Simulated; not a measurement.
Reactions of `C[SiH2]C(F)(F)Cl`.

Calculated with an electronic-structure code (gas phase, PBE0-D4/def2-TZVP geometries, no zero-point term in ΔE). CBS: MP2 limit from def2 TZ/QZ plus the TZ coupled-cluster correction, frozen cores. This one scheme is used for every species. DFT in def2-TZVPP. B3LYP here is the variant with VWN-RPA as its local correlation; programs differ in this. Open shells (•) are unrestricted, without spin–orbit coupling. One conformer a species, not always the lowest.

```tsv
reaction	r2SCAN-D4 (kJ/mol)	B3LYP-D4 (kJ/mol)
`C[SiH2]C(F)(F)Cl` + `CO[SiH2][AlH2]` → `C[SiH2][SiH2][AlH2]` + `COC(F)(F)Cl`	56	72
`C[SiH2]C(F)(F)Cl` + H₂ → `C[SiH2]C(F)F` + HCl	-51	-60
`C[SiH2]C(F)(F)Cl` + H₂ → `FC(F)([SiH3])Cl` + CH₄	-17	-22
`C[SiH2]C(F)(F)Cl` + `BCS` → `BCS[SiH2]C` + `FC(F)Cl`	-79	-77
`C[SiH2]C(F)(F)Cl` → `CC(F)(F)Cl` + `[SiH2]`	252	230
`C[SiH2]C(F)(F)Cl` → `F[C](F)Cl`• + `C[SiH2]`•	333	345
`C[SiH2]C(F)(F)Cl` + H₂ → `C[SiH2]C(F)Cl` + H–F	-54	-64
`C[SiH2]C(F)(F)Cl` + `CO[SiH2][SiH2]F` → `C[SiH2][SiH2][SiH2]F` + `COC(F)(F)Cl`	61	75
`C[SiH2]C(F)(F)Cl` + `C=CCCCCC` → `C=CCCCCCC` + `FC(F)([SiH3])Cl`	53	50
`C[SiH2]C(F)(F)Cl` + `[F][AlH][NH][SiH3]` → `[CH3][Al]([F])[NH][SiH3]` + `FC(F)([SiH3])Cl`	0	0
```

(1) Give the CCSD(T)/CBS values in the same order. (An estimate is asked.)

Largest T1 diagnostic: 0.015, for `F[C](F)Cl`•.

## Answers

(1) Computed: 70, -63, -18, -80, 230, 372, -77, 73, 49, 1 kJ/mol.

Wall-clock times of runs on species here (2 to 24 atoms): PBE0-D4/def2-TZVPP single point (24 runs), 0.05 to 4.8 s each on 2 to 4 threads, plus one NVIDIA H100 GPU for 3 of the runs; PBE0-D4/def2-TZVP vibrational analysis (16 runs), 0.15 s to 4.6 min each on 2 to 4 threads. They ran on various AMD EPYC, Arm Neoverse and Intel Xeon processors (where recorded). Some hosts and some GPUs were shared, so the times are rough. The program was a development build.
